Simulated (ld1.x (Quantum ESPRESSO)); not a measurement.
PBE ultrasoft dataset for iridium (Ir), scalar-relativistic all-electron reference.

ld1.x (Quantum ESPRESSO) 7.5 input, shortened:

```
&input
   title='Ir', zed=77., rel=1, dft='PBE', iswitch=3,
   config='[Xe] 4f14 5d7 6s1 6p0'
 /
 &inputp
   pseudotype=3, tm=.true., lloc=-2, rcloc=2.05,
   nlcc=.false.,
   which_augfun='PSQ', rmatch_augfun=1.45
 /
6
6S  1  0   1.00   0.00  2.05  2.65  0.0
6S  1  0   0.00   0.50  2.05  2.65  0.0
5P  2  1   6.00   0.00  1.80  1.90  0.0
6P  3  1   0.00   0.00  1.80  1.90  0.0
5D  3  2   7.00   0.00  1.40  1.75  0.0
5D  3  2   0.00  -0.60  1.40  1.75  0.0
 &test
   configts(1)='5p6 5d7 6s1 6p0'
 /
```

All-electron outer shells of the reference configuration (PBE, scalar-relativistic, ld1.x):

```
shell  level (eV)  outermost node (bohr)  outermost maximum (bohr)
   4f      -70.49                      –                      0.39
   5p      -63.05                   0.54                      1.01
   5d      -15.32                   0.59                      1.29
   6s      -13.57                   1.17                      2.32
   6p       -7.21                   1.38                      3.06
```

(1) Does the generator finish with these settings?

Answers

(1) No. ld1.x (Quantum ESPRESSO) 7.5 stopped with "chargeps: negative rho": the spherical valence density built from the smooth waves and the augmentation charge turned negative at some radius.

The run behind this lasted 0.18 s of wall time on one thread (processor not recorded).
